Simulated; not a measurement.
Results of a calculation; reference values are marked as such.
Question: Coulomb parameter of the 4f shell of the neodymium ion Nd+ in the model configuration [Xe] 4f2.5 5d1.5 6s1, as a second difference U = [E(n + 0.5) + E(n - 0.5) - 2 E(n)] / (0.5)^2 with all orbitals relaxed. "Bare": the charge of the atom changes with n. "Screened": the 5d shell takes up the change at fixed total charge, which measures U(4f,4f) + U(5d,5d) - 2 U(4f,5d). Level of theory: Dirac Kohn-Sham, PBEsol, spin-unpolarised, spherical densities, point nucleus; open shells are shared between the two j in proportion to 2j + 1 (a radial shooting solver on a logarithmic mesh with Libxc functionals). Estimate both.

Answer: U(bare) = 15.313 eV, U(screened by 5d) = 5.071 eV, against the Slater integral F0(4f,4f) = 26.348 eV with frozen orbitals.

Run times: 5 timed runs behind this took 0.23 to 0.25 s of wall time each (median 0.24 s), on one thread (processor not recorded).
